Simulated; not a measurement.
Values are calculated unless marked as measured or tabulated.
All-electron atom: Fl in [Rn] 5f13 6d10 7s1 7p4 (a chosen configuration; the ground configuration is not known).

Code: a radial shooting solver on a logarithmic mesh with Libxc functionals. Model: Dirac Kohn-Sham, PBE, spin-unpolarised, spherical densities, finite nucleus; open shells fill j = l - 1/2 first; Fermi nuclear charge, rms radius 6.1 fm (estimated from 0.836 A^(1/3) + 0.57 fm).

Energy parts (hartree):
part                        energy
total                  -49742.2231
kinetic                 72516.2076
electron-nucleus      -139089.7802
Hartree                 17559.9845
exchange-correlation     -728.6351

Orbitals (lengths in bohr, moments of r in powers of bohr; r(90%) holds 90 % of the orbital's charge):
[
 {"orbital": "1s1/2", "occ.": "2", "eigenvalue (hartree)": "-7384.189", "r(90%)": "0.0182"},
 {"orbital": "2s1/2", "occ.": "2", "eigenvalue (hartree)": "-1514.037", "r(90%)": "0.0631"},
 {"orbital": "2p1/2", "occ.": "2", "eigenvalue (hartree)": "-1479.073", "r(90%)": "0.0528"},
 {"orbital": "2p3/2", "occ.": "4", "eigenvalue (hartree)": "-1037.606", "r(90%)": "0.0713"},
 {"orbital": "3s1/2", "occ.": "2", "eigenvalue (hartree)": "-407.7826", "r(90%)": "0.154"},
 {"orbital": "3p1/2", "occ.": "2", "eigenvalue (hartree)": "-389.8400", "r(90%)": "0.146"},
 {"orbital": "3p3/2", "occ.": "4", "eigenvalue (hartree)": "-282.7887", "r(90%)": "0.180"},
 {"orbital": "3d3/2", "occ.": "4", "eigenvalue (hartree)": "-253.8817", "r(90%)": "0.159"},
 {"orbital": "3d5/2", "occ.": "6", "eigenvalue (hartree)": "-236.0292", "r(90%)": "0.167"},
 {"orbital": "4s1/2", "occ.": "2", "eigenvalue (hartree)": "-117.9165", "r(90%)": "0.319"},
 {"orbital": "4p1/2", "occ.": "2", "eigenvalue (hartree)": "-108.9431", "r(90%)": "0.316"},
 {"orbital": "4p3/2", "occ.": "4", "eigenvalue (hartree)": "-78.26278", "r(90%)": "0.377"},
 {"orbital": "4d3/2", "occ.": "4", "eigenvalue (hartree)": "-64.14956", "r(90%)": "0.373"},
 {"orbital": "4d5/2", "occ.": "6", "eigenvalue (hartree)": "-59.29546", "r(90%)": "0.389"},
 {"orbital": "4f5/2", "occ.": "6", "eigenvalue (hartree)": "-40.80600", "r(90%)": "0.370"},
 {"orbital": "4f7/2", "occ.": "8", "eigenvalue (hartree)": "-39.36919", "r(90%)": "0.377"},
 {"orbital": "5s1/2", "occ.": "2", "eigenvalue (hartree)": "-31.52393", "r(90%)": "0.616"},
 {"orbital": "5p1/2", "occ.": "2", "eigenvalue (hartree)": "-27.44436", "r(90%)": "0.629"},
 {"orbital": "5p3/2", "occ.": "4", "eigenvalue (hartree)": "-18.52940", "r(90%)": "0.748"},
 {"orbital": "5d3/2", "occ.": "4", "eigenvalue (hartree)": "-12.53859", "r(90%)": "0.800"},
 {"orbital": "5d5/2", "occ.": "6", "eigenvalue (hartree)": "-11.28656", "r(90%)": "0.836"},
 {"orbital": "6s1/2", "occ.": "2", "eigenvalue (hartree)": "-6.25828", "r(90%)": "1.23"},
 {"orbital": "6p1/2", "occ.": "2", "eigenvalue (hartree)": "-4.72776", "r(90%)": "1.31"},
 {"orbital": "5f5/2", "occ.": "6", "eigenvalue (hartree)": "-4.16324", "r(90%)": "0.986"},
 {"orbital": "5f7/2", "occ.": "7", "eigenvalue (hartree)": "-3.88623", "r(90%)": "1.01"},
 {"orbital": "6p3/2", "occ.": "4", "eigenvalue (hartree)": "-2.72652", "r(90%)": "1.63"},
 {"orbital": "6d3/2", "occ.": "4", "eigenvalue (hartree)": "-0.92020", "r(90%)": "2.10"},
 {"orbital": "6d5/2", "occ.": "6", "eigenvalue (hartree)": "-0.74290", "r(90%)": "2.25"},
 {"orbital": "7s1/2", "occ.": "1", "eigenvalue (hartree)": "-0.66801", "r(90%)": "3.00"},
 {"orbital": "7p1/2", "occ.": "2", "eigenvalue (hartree)": "-0.32052", "r(90%)": "3.72"},
 {"orbital": "7p3/2", "occ.": "2", "eigenvalue (hartree)": "-0.12976", "r(90%)": "5.40"}
]

The highest occupied level is 7p3/2 at -3.531 eV. The electron density at the nucleus is 4.196e+07 e/bohr^3. The density falls to 0.001 e/bohr^3 at r = 4.94 bohr. Summed over all electrons, <r^2> = 98.46 bohr^2, which gives a Langevin (diamagnetic) susceptibility term of -78 x 10^-6 cm^3/mol.

Run time: the calculation behind this took 0.29 s of wall time on one thread (processor not recorded).
